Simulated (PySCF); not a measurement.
From one molecule to another.

First species: C₂H₈F₂OSi₂.
SMILES: `[SiH2](F)[SiH2][C@H](OC)F`

Second species: CH₁₁NSSi₃.
SMILES: `C[Si@@H](S)N([SiH3])[SiH3]`

Levels: wB97X-D/def2-SVPD for dipole moment, HOMO energy, LUMO energy, HOMO–LUMO gap, static isotropic polarisability and electronic spatial extent ⟨r²⟩ about the centre of nuclear charge; TDDFT wB97X-D/def2-SVPD for lowest singlet excitation; TDA wB97X-D/def2-SVPD for lowest triplet excitation (Tamm–Dancoff); GFN2-xTB for rotational constant A and rotational constant C. Geometries: GFN2-xTB. Each structure is a single optimised conformer of the isolated species, non-relativistic unless stated. Electronic properties by PySCF.

Dipoles, sizes and rotational constants follow the conformer. The torsions of the flexible species, by atom-mapped SMILES:
- `[CH3:1][O:2][C@H:3]([F:4])[SiH2:5][SiH2:6][F:7]`: C1–O2–C3–F4 -67°, O2–C3–Si5–Si6 50°, C3–Si5–Si6–F7 180°
- `[CH3:1][Si@@H:2]([SH:3])[N:4]([SiH3:5])[SiH3:6]`: C1–Si2–N4–Si5 -58°, H–S3–Si2–C1 164°

Values for the first species:

| Quantity | Value |
| --- | --- |
| Dipole moment | 2.97 D |
| HOMO energy | -10.23 eV |
| LUMO energy | 0.88 eV |
| HOMO–LUMO gap | 11.11 eV |
| Lowest singlet excitation | 6.63 eV |
| Lowest triplet excitation (Tamm–Dancoff) | 5.82 eV |
| Static isotropic polarisability | 84.1 au |
| Electronic spatial extent ⟨r²⟩ about the centre of nuclear charge | 1460 bohr² |
| Rotational constant A | 3.075 GHz |
| Rotational constant C | 0.799 GHz |

Problem. Estimate the same properties for the second species, and the change in each.

Solution. 
```
                                                         property       first      second  second less first
                                                    dipole moment      2.97 D      1.50 D            -1.47 D
                                                      HOMO energy   -10.23 eV    -9.05 eV           +1.18 eV
                                                      LUMO energy     0.88 eV     1.57 eV           +0.69 eV
                                                    HOMO–LUMO gap    11.11 eV    10.62 eV           -0.49 eV
                                        lowest singlet excitation     6.63 eV     6.25 eV           -0.38 eV
                         lowest triplet excitation (Tamm–Dancoff)     5.82 eV     5.91 eV           +0.09 eV
                                  static isotropic polarisability     84.1 au    115.3 au           +31.2 au
electronic spatial extent ⟨r²⟩ about the centre of nuclear charge  1460 bohr²  1544 bohr²          +84 bohr²
                                            rotational constant A   3.075 GHz   1.847 GHz         -1.228 GHz
                                            rotational constant C   0.799 GHz   0.888 GHz         +0.089 GHz
```

On the first: The 8 singlets span 6.63 to 8.31 eV, and their oscillator strengths add up to 0.22.

On the second: S1 lies 4.37 eV below the HOMO–LUMO gap; its leading configuration is HOMO→LUMO+1, weight 0.44.

Cost: of two timed runs behind this (TDDFT wB97X-D/def2-SVPD; inputs of 15 to 17 atoms), the shorter took 82 s of wall time and the longer 1.9 min, on one thread of Arm Neoverse N1 or Intel Xeon at 2.5 GHz. The hosts were shared, so the times are rough.
